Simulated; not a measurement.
Compare A (`FC1=C[CH]1[GeH3]`) with its isomer B (`[CH3][GeH2][C]#CF`).

Computed with an electronic-structure code on PBE0-D4/def2-TZVP structures; ΔE is electronic, products minus reactants. CCSD(T)/CBS adds triple-zeta CCSD(T) − MP2 to the extrapolated MP2 energy (def2 sets, frozen cores). Functionals use def2-TZVPP. B3LYP here is the variant with VWN-RPA as its local correlation; programs differ in this. For Ge outer-core shells are correlated without core-valence functions, which leaves a few kJ/mol of doubt a bond. Scalar relativity is left out up to krypton.

Question: Which isomer does CCSD(T)/CBS put lower? Give the gap. (An estimate is asked.)

Answer: The calculation gave: B, by 25.5 kcal/mol.

Question: Give E(B) − E(A) in kcal/mol with CCSD(T)/def2-SVP, CCSD/def2-TZVPP, B3LYP-D4, B3LYP, r2SCAN-D4, BLYP-D4, PBE0-D4. (Best estimate.)

Answer: The calculation gave: CCSD(T)/def2-SVP -22.6, CCSD/def2-TZVPP -27.3, B3LYP-D4 -24.3, B3LYP -25.0, r2SCAN-D4 -22.0, BLYP-D4 -24.0, PBE0-D4 -20.1. None reverses the order clearly.

Question: Does the order hold for the free energy at 298.15 K (harmonic terms from PBE0-D4)? (Best estimate.)

Answer: The calculation gave: Yes: G(B) − G(A) = -24.5 kcal/mol.

Largest T1 diagnostic: 0.012.

From PBE to PBE0 (25 % exact exchange), in def2-TZVPP and without D4, E(B) − E(A) moves by −0.8 kcal/mol. In def2-TZVPP, CCSD(T) changes the Hartree–Fock value by +3.9 kcal/mol (the triples alone add +0.6 kcal/mol) and MP2 changes it by +3.3 kcal/mol.

Wall-clock times of runs on species here (10 atoms): BLYP-D4/def2-TZVPP single point (2 runs), 1 to 2 s each; r2SCAN-D4/def2-TZVPP single point (2 runs), 2 to 8 s each; PBE0-D4/def2-TZVP relaxation (2 runs), 13 to 67 s each; CCSD(T)/def2-TZVPP single point (2 runs), 46 s to 5.5 min each. They ran on 4 threads of Arm Neoverse N1 or Intel Xeon 6975P-C (where recorded). Some hosts were shared, and the program was a development build.
